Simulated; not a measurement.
Fr I, configuration [Rn] 6d1 (not the ground configuration).

All-electron calculation, Dirac Kohn-Sham, PBEsol, spin-unpolarised, spherical densities, finite nucleus; open shells fill j = l - 1/2 first; Fermi nuclear charge, rms radius 5.6951 fm. Program: a radial shooting solver on a logarithmic mesh with Libxc functionals.

Energy parts (Ry):
part                        energy
total                  -48624.2127
kinetic                 57879.0251
electron-nucleus      -124087.1641
Hartree                 18437.0539
exchange-correlation     -853.1276

Orbitals (lengths in bohr, moments of r in powers of bohr; <r^-3> diverges for s and p1/2; r(max) is where P^2 peaks; r(90%) holds 90 % of the orbital's charge):
| orbital | occ. | eigenvalue (Ry) | <r^2> | r(max) | <r^-3> | r(90%) | small-component weight |
|---|---|---|---|---|---|---|---|
| 1s1/2 | 2 | -7428.358 | 0.0003059 | 0.008957 | - | 0.0273 | 1.12e-01 |
| 2s1/2 | 2 | -1357.750 | 0.004548 | 0.05279 | - | 0.0969 | 2.61e-02 |
| 2p1/2 | 2 | -1307.809 | 0.003166 | 0.03816 | - | 0.0843 | 2.62e-02 |
| 2p3/2 | 4 | -1094.132 | 0.004338 | 0.04647 | 28860 | 0.0970 | 2.26e-02 |
| 3s1/2 | 2 | -334.8711 | 0.02941 | 0.1487 | - | 0.236 | 8.87e-03 |
| 3p1/2 | 2 | -311.9914 | 0.02655 | 0.1380 | - | 0.228 | 8.83e-03 |
| 3p3/2 | 4 | -263.5128 | 0.03277 | 0.1546 | 6987 | 0.251 | 7.78e-03 |
| 3d3/2 | 4 | -226.1609 | 0.02478 | 0.1195 | 1236 | 0.226 | 7.67e-03 |
| 3d5/2 | 6 | -216.0536 | 0.02645 | 0.1239 | 980.5 | 0.233 | 7.40e-03 |
| 4s1/2 | 2 | -80.99039 | 0.1386 | 0.3323 | - | 0.502 | 3.14e-03 |
| 4p1/2 | 2 | -70.83149 | 0.1392 | 0.3288 | - | 0.507 | 3.04e-03 |
| 4p3/2 | 4 | -58.56063 | 0.1685 | 0.3618 | 1781 | 0.557 | 2.64e-03 |
| 4d3/2 | 4 | -42.06901 | 0.1711 | 0.3509 | 291.1 | 0.572 | 2.43e-03 |
| 4d5/2 | 6 | -39.78527 | 0.1808 | 0.3607 | 225.1 | 0.588 | 2.33e-03 |
| 4f5/2 | 6 | -18.21859 | 0.1839 | 0.3120 | 52.92 | 0.618 | 1.98e-03 |
| 4f7/2 | 8 | -17.65851 | 0.1892 | 0.3164 | 49.85 | 0.626 | 1.94e-03 |
| 5s1/2 | 2 | -16.24682 | 0.6305 | 0.7051 | - | 1.06 | 9.34e-04 |
| 5p1/2 | 2 | -12.50767 | 0.7001 | 0.7310 | - | 1.13 | 8.44e-04 |
| 5p3/2 | 4 | -9.87180 | 0.8547 | 0.8044 | 379.6 | 1.25 | 7.11e-04 |
| 5d3/2 | 4 | -4.46539 | 1.181 | 0.8935 | 47.55 | 1.50 | 5.24e-04 |
| 5d5/2 | 6 | -4.09977 | 1.259 | 0.9197 | 36.14 | 1.55 | 4.95e-04 |
| 6s1/2 | 2 | -2.11709 | 3.501 | 1.582 | - | 2.54 | 1.92e-04 |
| 6p1/2 | 2 | -1.18590 | 4.775 | 1.778 | - | 3.00 | 1.40e-04 |
| 6p3/2 | 4 | -0.84943 | 6.253 | 2.009 | 45.97 | 3.45 | 1.07e-04 |
| 6d3/2 | 1 | -0.04388 | 62.45 | 3.804 | 0.7804 | 12.0 | 1.32e-05 |
| 6d5/2 | 0 | -0.03854 | 74.07 | 4.442 | 0.4798 | 12.9 | 1.03e-05 |

The highest occupied level is 6d3/2 at -0.597 eV. Summed over all electrons, <r^2> = 128.5 bohr^2, which gives a Langevin (diamagnetic) susceptibility term of -102 x 10^-6 cm^3/mol. The density falls to 0.001 e/bohr^3 at r = 4.55 bohr.

Run time: the calculation behind this took 0.21 s on one thread (processor not recorded).
